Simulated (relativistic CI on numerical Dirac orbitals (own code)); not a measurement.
Sensitivity of the levels of Rn XXVI to α and to the nuclear radius

Computed by Dirac-Coulomb-Breit CI, KLI orbitals optimised for each configuration, derivatives by finite differences, unscaled Slater integrals, QED left out (own radial code, finite nucleus).

CI space (outside the closed core [Kr] 4d10): 4f14 5s, 4f14 5p, 4f13 5s2, 4f14 5d, 4f12 5s 5p2, 4f13 5s 5p, 4f12 5s2 5p, 4f14 5f. Levels of other configurations are missing.

With x = (α/α₀)² − 1 an excitation energy changes as ω = ω₀ + qx; K = 2q/ω₀ is the relative enhancement. Terms are leading LS components, so labels can repeat. The field-shift factor is F = δν/δ⟨r²⟩ for the transition from the lowest level.

Lowest level 4f14 5s 2S_1/2.

```tsv
Level	ω₀ (cm⁻¹)	q (cm⁻¹)	F (GHz/fm²)
4f14 5p 2P°_1/2	456067	93340	-1570
4f13 5s2 2F°_7/2	645572	-831100	1820
4f13 5s2 2F°_5/2	702924	-778500	1830
4f14 5p 2P°_3/2	820949	579200	-1720
4f13 5s 5p 4D_7/2	1036883	-744000	235
4f13 5s 5p 2G_7/2	1070199	-727000	225
4f13 5s 5p 4G_9/2	1072468	-732700	229
4f13 5s 5p 2D_5/2	1075892	-730500	227
4f13 5s 5p 4G_5/2	1096772	-692600	238
4f13 5s 5p 2D_5/2	1131662	-673500	229
4f13 5s 5p 2G_7/2	1132025	-679700	229
4f13 5s 5p 4F_3/2	1136873	-677800	233
4f13 5s 5p 4G_11/2	1402191	-245200	71.1
```

At this charge transitions that keep the count of f electrons are usually good to a few per cent. Levels that differ in their count of f electrons can be misplaced by several ten thousand cm⁻¹, since the correlation energy of f electrons is missing or only estimated; rates across such gaps can be off by orders of magnitude.

(1) Which transition from the lowest level has the largest |K|?

Results:

(1) 4f13 5s2 2F°_7/2 at 645572 cm⁻¹, K = -2.57.
